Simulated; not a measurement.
Basis sets compared for fac-Cr(maa)3 (C₁₅H₂₁CrO₉). Total charge 0; quartet. Geometry PBE-D4/def2-SVP. The program on 2 threads of AMD EPYC 7R13 on a shared host and a share (18 GiB) of an NVIDIA H100 80GB HBM3; times are rough, and most runs start from earlier orbitals.

```tsv
atom	x (Å)	y (Å)	z (Å)
Cr1	-0.164	0.146	-0.260
O2	-1.143	-0.794	-1.642
C3	-0.742	-1.799	-2.345
C4	-1.732	-2.270	-3.384
C5	0.493	-2.446	-2.211
C6	1.465	-2.050	-1.254
O7	2.599	-2.783	-1.256
C8	3.601	-2.404	-0.310
O9	1.375	-1.102	-0.418
H10	-2.691	-2.527	-2.889
H11	-1.950	-1.436	-4.084
H12	-1.368	-3.143	-3.957
H13	0.743	-3.294	-2.860
H14	4.448	-3.095	-0.475
H15	3.227	-2.498	0.730
H16	3.924	-1.354	-0.467
O17	-1.622	1.406	-0.059
C18	-2.669	1.285	0.683
C19	-3.650	2.428	0.574
C20	-2.941	0.209	1.539
C21	-2.061	-0.896	1.683
O22	-2.473	-1.844	2.553
C23	-1.613	-2.974	2.713
O24	-0.955	-1.076	1.092
H25	-3.133	3.381	0.811
H26	-3.999	2.510	-0.477
H27	-4.523	2.307	1.241
H28	-3.864	0.197	2.132
H29	-2.112	-3.631	3.448
H30	-0.615	-2.668	3.088
H31	-1.471	-3.510	1.752
O32	0.659	1.286	-1.593
C33	1.452	2.284	-1.394
C34	1.876	3.007	-2.650
C35	1.918	2.716	-0.145
C36	1.558	2.077	1.070
O37	2.101	2.618	2.182
C38	1.751	2.002	3.423
O39	0.798	1.073	1.212
H40	2.366	2.289	-3.340
H41	0.975	3.386	-3.174
H42	2.563	3.849	-2.447
H43	2.591	3.580	-0.079
H44	2.270	2.584	4.206
H45	2.079	0.943	3.452
H46	0.654	2.028	3.588
```

Single mean-field runs in def2-SVP, def2-TZVP are fitted with def2-universal-jkfit.

Binding counts from free atoms (Cr septet, O triplet, C triplet, H doublet) in the same basis, without a counterpoise term.

```json
{"level": "PBE-D4/def2-SVP", "functions": "472", "energy (Eh)": "-2303.2880", "HOMO (eV)": "-4.47", "LUMO (eV)": "-2.40", "binding per atom (eV)": "4.89", "wall time": "22 s"}
{"level": "PBE0-D4/def2-SVP", "functions": "472", "energy (Eh)": "-2303.3292", "HOMO (eV)": "-6.18", "LUMO (eV)": "-1.31", "binding per atom (eV)": "4.74", "wall time": "27 s"}
```

Question: Estimate the rows for PBE-D4/def2-TZVP, PBE0-D4/def2-TZVP.

Answer: 
```
            level  functions  energy (Eh)  HOMO (eV)  LUMO (eV)  binding per atom (eV)  wall time
 PBE-D4/def2-TZVP        915   -2304.8467      -4.48      -2.45                   4.81       12 s
PBE0-D4/def2-TZVP        915   -2304.8788      -6.22      -1.32                   4.66       20 s
```
